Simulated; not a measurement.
Reactions of C₃H₄F₂Si, SMILES `C#C[Si](C)(F)F`.

Calculated with an electronic-structure code (gas phase, PBE0-D4/def2-TZVP geometries, no zero-point term in ΔE). CCSD(T)/CBS adds triple-zeta CCSD(T) − MP2 to the extrapolated MP2 energy (def2 sets, frozen cores). This one scheme is used for every species. Triplets are unrestricted, without spin–orbit coupling. One conformer a species, not always the lowest.

Q: Order these by ΔE at CCSD(T)/CBS, lowest first. (An estimate is asked.)
A. `C#C[Si](C)(F)F` + `O=CCO` → `C[Si](F)(F)C=O` + `C#CCO`
B. `C#C[Si](C)(F)F` → `C#C[SiH](F)F` + `[CH2]` (triplet)
C. `C#C[Si](C)(F)F` + `[OH][AlH2]` → `C[Si](F)(F)[O][AlH2]` + `C#C`
D. `C#C[Si](C)(F)F` + `B1[SiH2]S1` → `C#C[SiH](F)F` + `C[SiH]1BS1`
E. `C#C[Si](C)(F)F` → `C#CF` + `C[Si]F`
F. `C#C[Si](C)(F)F` → `F[Si]F` + `C#CC`
G. `C#C[Si](C)(F)F` + H₂ → `C#C[SiH](F)F` + CH₄
H. `C#C[Si](C)(F)F` + `CC[SiH3]` → `C#C[SiH2]CC` + `C[SiH](F)F`

A: C (-105.5 kJ/mol), G (-9.4 kJ/mol), H (+1.6 kJ/mol), D (+12.7 kJ/mol), A (+92.5 kJ/mol), F (+221.5 kJ/mol), B (+493.7 kJ/mol), E (+543.8 kJ/mol).

Largest T1 diagnostic: 0.017, for `B1[SiH2]S1`.

Wall-clock times of runs on species here (2 to 13 atoms): PBE0-D4/def2-TZVP relaxation (20 runs), 0.15 to 85 s each; PBE0-D4/def2-TZVP vibrational analysis (17 runs), 0.15 s to 2.2 min each. They ran on 2 to 4 threads of various AMD EPYC and Arm Neoverse processors (where recorded). Some hosts were shared with other jobs. The program was a development build.
